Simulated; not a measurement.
Born–Oppenheimer molecular dynamics of F4HSi (6 atoms, charge 0, multiplicity 2). It starts at the highest image of a converged band. Of that band: A vibrational analysis at the climbing image gives 3 clearly imaginary modes (1249i, 73i, 73i cm⁻¹): a point of higher order. A lower path may pass nearby, or the ends, which weren't checked, may share the extra mode.

Method: UKS B3LYP-D4/cc-pVDZ.

```json
{
 "ensemble": "NVE (velocity Verlet)",
 "time step": "0.5 fs",
 "steps asked": "200",
 "starting velocities drawn for": "100 K",
 "seed": "5835"
}
```

First frame:

```xyz
6
Properties=species:S:1:pos:R:3
Si -0.003 0.000 0.014
F 0.005 0.000 1.932
F 1.520 0.000 -0.578
F -0.767 1.321 -0.569
F -0.767 -1.321 -0.569
H 0.013 0.000 3.083
```

Question: What does the run give?

Answer: The run went to its last step.

```yaml
steps_done: 200
time_covered: 100 fs
mean_temperature_over_the_second_half: 1585 K
spread_of_the_potential_energy_over_the_second_half: 12.2 meV per atom
mean_potential_energy_of_the_second_half_above_the_start: -128.0 meV per atom
```

The conserved energy stayed within 0.31 meV per atom of its start (net change -0.22 meV per atom), so the integration is sound. The kinetic energy rose, since the run started high on the potential surface and went downhill. It ends in pieces (F3Si + FH), so much of that is their flight and rotation, not heat. A run of 0.1 ps of so small a system gives no equilibrium averages.

Question: What happens to the structure?

Answer: Between its relaxed ends the band would form F2–H6 and break Si1–F2. These pairs go: F2–H6 1.15 → 0.94 Å, Si1–F2 1.92 → 4.23 Å. In the last frame they stand as after the step (other bonds may differ from the relaxed reactants and products). It ends as F3Si + FH. Pairs count as bonded within 1.25 times the sum of covalent radii (0.12 Å more for H–H). This is one draw of velocities; another would differ in detail.

Question: How do temperature and energy run in time?

Answer: 
```
time (fs)  T (K)  potential energy less start (eV)  conserved less start (meV/atom)
        0    100                             0.000                             0.00
        3     95                             0.003                             0.00
        6     89                             0.006                             0.01
        9    119                            -0.010                             0.01
       12    211                            -0.058                            -0.04
       15    195                            -0.049                             0.07
       18    403                            -0.157                            -0.09
       21    446                            -0.179                             0.05
       24    707                            -0.315                            -0.18
       27    792                            -0.358                            -0.03
       30    923                            -0.425                             0.03
       33   1166                            -0.553                            -0.22
       36   1216                            -0.577                            -0.01
       39   1316                            -0.629                             0.06
       42   1547                            -0.750                            -0.28
       45   1599                            -0.776                            -0.17
       48   1592                            -0.771                             0.10
       51   1759                            -0.859                            -0.24
       54   1820                            -0.891                            -0.29
       57   1717                            -0.835                             0.08
       60   1745                            -0.851                             0.00
       63   1809                            -0.885                            -0.23
       66   1705                            -0.830                            -0.04
       69   1582                            -0.765                             0.19
       72   1586                            -0.769                            -0.06
       75   1571                            -0.762                            -0.21
       78   1435                            -0.690                             0.04
       81   1388                            -0.665                             0.08
       84   1501                            -0.726                            -0.30
       87   1482                            -0.716                            -0.24
       90   1387                            -0.665                             0.11
       93   1485                            -0.717                            -0.14
       96   1560                            -0.757                            -0.29
       99   1476                            -0.711                             0.03
```

Run time: 4.2 min on 2 threads of Intel(R) Xeon(R) 6975P-C (Granite Rapids) (shared host), peak memory 0.26 GiB.
